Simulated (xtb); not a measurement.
xtb input (GFN2-xTB):

```bash
xtb mol.xyz --gfn 2 --sp --chrg 0 --uhf 0
```
mol.xyz:
```
14

F      0.99177048    -1.63084112    -0.42679355
H      0.45299318    -1.31696039     0.31741855
C      1.09239545     2.06222605    -1.09747924
O      0.14731497     0.99981911    -0.99749181
H      1.94567139     1.90875577    -0.43056620
H      0.57869861     2.97770548    -0.80889324
H      1.45458147     2.17293305    -2.12299771
H      0.58515938     0.16224384    -1.21752838
C     -1.82469020    -0.88855528     1.34851198
O     -0.47308921    -0.44333238     1.22324520
H     -2.43632756    -0.12821624     1.83876545
H     -1.81401722    -1.78456696     1.96606638
H     -2.25889196    -1.13033298     0.37491417
H     -0.43383941     0.32208992     0.61173937
```

End of the output:

```
         :::::::::::::::::::::::::::::::::::::::::::::::::::::
         ::                     SUMMARY                     ::
         :::::::::::::::::::::::::::::::::::::::::::::::::::::
         :: total energy             -21.705454352201 Eh    ::
         :: gradient norm              0.017775815819 Eh/a0 ::
         :: HOMO-LUMO gap             11.529578502787 eV    ::
         ::.................................................::
         :: SCC energy               -21.860958982868 Eh    ::
         :: -> isotropic ES            0.067998655364 Eh    ::
         :: -> anisotropic ES         -0.002565105504 Eh    ::
         :: -> anisotropic XC         -0.000133356309 Eh    ::
         :: -> dispersion             -0.004713377180 Eh    ::
         :: repulsion energy           0.155504630667 Eh    ::
         :: add. restraining           0.000000000000 Eh    ::
         :: total charge               0.000000000000 e     ::
         :::::::::::::::::::::::::::::::::::::::::::::::::::::

           -------------------------------------------------
          |                Property Printout                |
           -------------------------------------------------

    * Orbital Energies and Occupations

         #    Occupation            Energy/Eh            Energy/eV
      -------------------------------------------------------------
         1        2.0000           -0.7514985             -20.4493
       ...           ...                  ...                  ...
         6        2.0000           -0.5823799             -15.8474
         7        2.0000           -0.5728563             -15.5882
         8        2.0000           -0.5526660             -15.0388
         9        2.0000           -0.5366081             -14.6019
        10        2.0000           -0.5304041             -14.4330
        11        2.0000           -0.5289988             -14.3948
        12        2.0000           -0.5039733             -13.7138
        13        2.0000           -0.4736018             -12.8874
        14        2.0000           -0.4694272             -12.7738
        15        2.0000           -0.4566624             -12.4264
        16        2.0000           -0.4549751             -12.3805
        17        2.0000           -0.4359296             -11.8622
        18        2.0000           -0.4265678             -11.6075 (HOMO)
        19                         -0.0028635              -0.0779 (LUMO)
        20                          0.0421735               1.1476
        21                          0.1178225               3.2061
        22                          0.1310311               3.5655
        23                          0.1625892               4.4243
        24                          0.1706716               4.6442
        25                          0.1852574               5.0411
        26                          0.1943340               5.2881
        27                          0.2188125               5.9542
        28                          0.2495545               6.7907
        29                          0.2617804               7.1234
      -------------------------------------------------------------
                  HL-Gap            0.4237042 Eh           11.5296 eV
             Fermi-level           -0.2147156 Eh           -5.8427 eV

     #   Z          covCN         q      C6AA      α(0)
     1   9 F        0.738    -0.480    14.583     4.510
     2   1 H        0.743     0.408     0.480     1.094
     3   6 C        3.621     0.033    20.458     6.521
     4   8 O        1.653    -0.464    22.124     6.349
     5   1 H        0.924     0.036     2.508     2.476
     6   1 H        0.925     0.052     2.294     2.368
     7   1 H        0.924     0.036     2.499     2.472
     8   1 H        0.804     0.326     0.647     1.263
     9   6 C        3.621     0.028    20.546     6.535
    10   8 O        1.656    -0.448    21.807     6.304
    11   1 H        0.924     0.040     2.447     2.446
    12   1 H        0.925     0.059     2.209     2.324
    13   1 H        0.924     0.041     2.430     2.438
    14   1 H        0.803     0.331     0.635     1.252

 Mol. C6AA /au·bohr⁶  :       1133.170129
 Mol. C8AA /au·bohr⁸  :      21381.811954
 Mol. α(0) /au        :         48.353528

Wiberg/Mayer (AO) data.
largest (>0.10) Wiberg bond orders for each atom

 ---------------------------------------------------------------------------
     #   Z sym  total        # sym  WBO       # sym  WBO       # sym  WBO
 ---------------------------------------------------------------------------
     1   9 F    0.780 --     2 H    0.713
     2   1 H    0.833 --     1 F    0.713    10 O    0.117
     3   6 C    3.952 --     4 O    0.999     6 H    0.985     7 H    0.983
                             5 H    0.982
     4   8 O    1.972 --     3 C    0.999     8 H    0.869
     5   1 H    0.999 --     3 C    0.982
     6   1 H    0.997 --     3 C    0.985
     7   1 H    0.999 --     3 C    0.983
     8   1 H    0.893 --     4 O    0.869
     9   6 C    3.947 --    10 O    0.993    12 H    0.984    11 H    0.983
                            13 H    0.983
    10   8 O    2.042 --     9 C    0.993    14 H    0.838     2 H    0.117
    11   1 H    0.998 --     9 C    0.983
    12   1 H    0.996 --     9 C    0.984
    13   1 H    0.998 --     9 C    0.983
    14   1 H    0.890 --    10 O    0.838
 ---------------------------------------------------------------------------

Topologies differ in total number of bonds
Writing topology from bond orders to xtbtopo.mol

molecular dipole:
                 x           y           z       tot (Debye)
 q only:       -0.495       0.621       0.239
   full:       -0.568       0.757       0.251       2.489
molecular quadrupole (traceless):
                xx          xy          yy          xz          yz          zz
 q only:        2.102       6.018      -1.061      -2.318      -2.492      -1.041
  q+dip:        1.617       6.047      -1.477      -2.650      -2.823      -0.140
   full:        2.204       6.744      -1.308      -2.837      -2.968      -0.895

           -------------------------------------------------
          | TOTAL ENERGY              -21.705454352201 Eh   |
Note: The following floating-point exceptions are signalling: IEEE_UNDERFLOW_FLAG IEEE_DENORMAL
normal termination of xtb
          | GRADIENT NORM               0.017775815819 Eh/α |
          | HOMO-LUMO GAP              11.529578502787 eV   |
           -------------------------------------------------

------------------------------------------------------------------------
------------------------------------------------------------------------
 total:
 SCF:
```
